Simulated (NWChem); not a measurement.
System: AlH3SF2; SMILES of its parts S.[AlH]([F])[F]

Input file for NWChem:

```
start job
memory heap 200 mb stack 900 mb global 1100 mb
geometry units angstroms noautoz
  Al     0.054490     0.776510    -0.497887
  H     -0.162525     0.960875    -2.044024
  F      1.577682     1.002850     0.163034
  F     -1.216101     1.047896     0.560477
  S      0.079570    -1.739738    -0.039415
  H      1.185305    -1.567743     0.721615
  H     -0.762932    -1.537569     1.000163
end
basis spherical
  Al library 6-31g*
  H library 6-31g*
  F library 6-31g*
  S library 6-31g*
end
dft
  xc hfexch
  iterations 150
  mulliken
end
task dft energy
```

Excerpt of the output:

```
             Northwest Computational Chemistry Package (NWChem) 7.3.0
             --------------------------------------------------------

 CS  symmetry detected

                             Geometry "geometry" -> ""
                             -------------------------

 Output coordinates in angstroms (scale by  1.889725989 to convert to a.u.)

  No.       Tag          Charge          X              Y              Z
 ---- ---------------- ---------- -------------- -------------- --------------
    1 Al                  13.0000    -0.49161222     0.79973873     0.00000000
    2 H                    1.0000    -2.05486716     0.96665054     0.00000000
    3 F                    9.0000     0.37441136     1.05833687     1.41113542
    4 F                    9.0000     0.37441136     1.05833687    -1.41113542
    5 S                   16.0000    -0.00605625    -1.71154876     0.00000000
    6 H                    1.0000     0.90166074    -1.51426877     0.98413980
    7 H                    1.0000     0.90166074    -1.51426877    -0.98413980

 Effective nuclear repulsion energy (a.u.)     215.1450317699

      Symmetry information
      --------------------

 Group name             Cs
 Group number              2
 Group order               2
 No. of unique centers     5

  xc_inp: hfexch multiplicative factor not found.

                                 NWChem DFT Module
                                 -----------------

 Summary of "ao basis" -> "ao basis" (spherical)
 ------------------------------------------------------------------------------
       Tag                 Description            Shells   Functions and Types
 ---------------- ------------------------------  ------  ---------------------
 Al                          6-31g*                  8       18   4s3p1d
 H                           6-31g*                  2        2   2s
 F                           6-31g*                  6       14   3s2p1d
 S                           6-31g*                  8       18   4s3p1d

      Symmetry analysis of basis
      --------------------------

        a'         44
        a"         26

            General Information
            -------------------
          SCF calculation type: DFT
          Wavefunction type:  closed shell.
          No. of atoms     :     7
          No. of electrons :    50
           Alpha electrons :    25
            Beta electrons :    25
          Charge           :     0
          Spin multiplicity:     1
          Use of symmetry is: on ; symmetry adaption is: on
          Maximum number of iterations: 150
          AO basis - number of functions:    70
                     number of shells:    34
          Convergence on energy requested:  1.00D-06
          Convergence on density requested:  1.00D-05
          Convergence on gradient requested:  5.00D-04

              XC Information
              --------------
                     Hartree-Fock (Exact) Exchange  1.000

      Superposition of Atomic Density Guess
      -------------------------------------

 Sum of atomic energies:        -839.55369332

      Non-variational initial energy
      ------------------------------

 Total energy =    -839.959183
 1-e energy   =   -1594.433889
 2-e energy   =     539.329674
 HOMO         =      -0.354337
 LUMO         =       0.033181

      Symmetry analysis of molecular orbitals - initial
      -------------------------------------------------

  Numbering of irreducible representations:

     1 a'          2 a"

  Orbital symmetries:

     1 a'          2 a'          3 a'          4 a"          5 a'
     6 a"          7 a'          8 a'          9 a'         10 a"
    11 a'         12 a'         13 a'         14 a"         15 a'
    16 a'         17 a"         18 a'         19 a'         20 a"
    21 a"         22 a"         23 a'         24 a'         25 a'
    26 a'         27 a"         28 a'         29 a"         30 a'
    31 a'         32 a'         33 a'         34 a'         35 a"

     ---------------------------------------------
      Total Density - Mulliken Population Analysis
     ---------------------------------------------

    Atom       Charge   Shell Charges
 -----------   ------   -------------------------------------------------------
    1 Al  13    11.70   2.00  2.00  5.97  0.64  0.61  0.21  0.11  0.16
    2 H    1     1.10   0.45  0.65
    3 F    9     9.74   2.00  0.96  3.53  1.02  2.23  0.01
    4 F    9     9.74   2.00  0.96  3.53  1.02  2.23  0.01
    5 S   16    16.30   2.00  2.00  5.98  1.30  2.99  0.56  1.43  0.04
    6 H    1     0.71   0.39  0.32
    7 H    1     0.71   0.39  0.32

   convergence    iter        energy       DeltaE   RMS-Dens  Diis-err
 ---------------- ----- ----------------- --------- --------- ---------
 d= 0,ls=0.0,diis     1   -840.0839115323 -1.06D+03  1.04D-02  8.75D-01
 d= 0,ls=0.0,diis     2   -840.1613950948 -7.75D-02  3.31D-03  3.34D-01
 d= 0,ls=0.0,diis     3   -840.1872612520 -2.59D-02  1.18D-03  3.15D-03
 d= 0,ls=0.0,diis     4   -840.1882146906 -9.53D-04  2.57D-04  1.27D-04
 d= 0,ls=0.0,diis     5   -840.1882572840 -4.26D-05  7.82D-05  7.45D-06
  Resetting Diis
 d= 0,ls=0.0,diis     6   -840.1882600694 -2.79D-06  1.48D-05  2.73D-07
 d= 0,ls=0.0,diis     7   -840.1882601691 -9.97D-08  2.76D-06  1.73D-08

         Total DFT energy =     -840.188260169092
      One electron energy =    -1597.496531141528
           Coulomb energy =      606.777101413108
    Exchange-Corr. energy =      -64.613862210607
 Nuclear repulsion energy =      215.145031769934

 Numeric. integr. density =        0.000000000000

                  Occupations of the irreducible representations
                  ----------------------------------------------

                     irrep           alpha         beta
                     --------     --------     --------
                     a'               17.0         17.0
                     a"                8.0          8.0

                       DFT Final Molecular Orbital Analysis
                       ------------------------------------

 Vector   23  Occ=2.000000D+00  E=-5.661185D-01  Symmetry=a'
              MO Center= -4.8D-02, -1.5D+00, -2.5D-12, r^2= 2.1D+00
   Bfn.  Coefficient  Atom+Function         Bfn.  Coefficient  Atom+Function
  ----- ------------  ---------------      ----- ------------  ---------------
    55      0.562726  5 S  px                54     -0.264151  5 S  s
    58     -0.224880  5 S  s                 59      0.217735  5 S  px
    51     -0.215210  5 S  px                67      0.153586  6 H  s
    69      0.153586  7 H  s                 68      0.150054  6 H  s
    70      0.150054  7 H  s                 23     -0.115749  3 F  px

 Vector   24  Occ=2.000000D+00  E=-4.881846D-01  Symmetry=a'
              MO Center= -5.5D-01, -5.9D-01,  7.7D-14, r^2= 3.9D+00
   Bfn.  Coefficient  Atom+Function         Bfn.  Coefficient  Atom+Function
  ----- ------------  ---------------      ----- ------------  ---------------
    56      0.507829  5 S  py                60      0.287901  5 S  py
    20      0.216441  2 H  s                 52     -0.190176  5 S  py
     7     -0.174183  1 Al px                19      0.167975  2 H  s
     6      0.135301  1 Al s                 54     -0.117747  5 S  s
    24      0.107361  3 F  py                38      0.107361  4 F  py

 Vector   25  Occ=2.000000D+00  E=-4.435342D-01  Symmetry=a'
              MO Center= -1.0D+00, -9.3D-03, -3.3D-14, r^2= 3.8D+00
   Bfn.  Coefficient  Atom+Function         Bfn.  Coefficient  Atom+Function
  ----- ------------  ---------------      ----- ------------  ---------------
    56      0.432792  5 S  py                20     -0.326662  2 H  s
    60      0.262251  5 S  py                19     -0.242670  2 H  s
     7      0.223326  1 Al px                52     -0.160833  5 S  py
     6     -0.136981  1 Al s                 10     -0.100506  1 Al s
    55     -0.100176  5 S  px                 3     -0.096581  1 Al px

 Vector   26  Occ=0.000000D+00  E= 1.111575D-01  Symmetry=a"
              MO Center=  2.8D-02, -1.5D+00, -1.5D-14, r^2= 3.5D+00
   Bfn.  Coefficient  Atom+Function         Bfn.  Coefficient  Atom+Function
  ----- ------------  ---------------      ----- ------------  ---------------
    61      1.066508  5 S  pz                68     -0.986994  6 H  s
    70      0.986994  7 H  s                 57      0.330761  5 S  pz
    13      0.260877  1 Al pz                67     -0.160884  6 H  s
    69      0.160884  7 H  s                 65      0.127115  5 S  d  1
    53     -0.126278  5 S  pz                26     -0.071189  3 F  s

 Vector   27  Occ=0.000000D+00  E= 1.181215D-01  Symmetry=a'
              MO Center= -3.6D-01,  8.1D-02,  1.4D-12, r^2= 7.7D+00
   Bfn.  Coefficient  Atom+Function         Bfn.  Coefficient  Atom+Function
  ----- ------------  ---------------      ----- ------------  ---------------
    58      1.290417  5 S  s                 12      1.112588  1 Al py
    68     -0.632569  6 H  s                 70     -0.632569  7 H  s
    10     -0.557288  1 Al s                 60      0.475731  5 S  py
    59      0.465678  5 S  px                54      0.215757  5 S  s
     6      0.198789  1 Al s                 55      0.141563  5 S  px

 Vector   28  Occ=0.000000D+00  E= 1.412314D-01  Symmetry=a'
              MO Center=  2.1D-01,  9.0D-01,  3.3D-15, r^2= 6.7D+00
   Bfn.  Coefficient  Atom+Function         Bfn.  Coefficient  Atom+Function
  ----- ------------  ---------------      ----- ------------  ---------------
    10      1.075503  1 Al s                 58     -0.744649  5 S  s
    68      0.722437  6 H  s                 70      0.722437  7 H  s
    59     -0.642097  5 S  px                12      0.452359  1 Al py
    20     -0.318598  2 H  s                 11      0.287118  1 Al px
     6     -0.272826  1 Al s                 26     -0.248407  3 F  s

[...]
```

Level: Hartree-Fock/6-31G* (spherical d). The geometry was optimised at PBE0/def2-SVP.
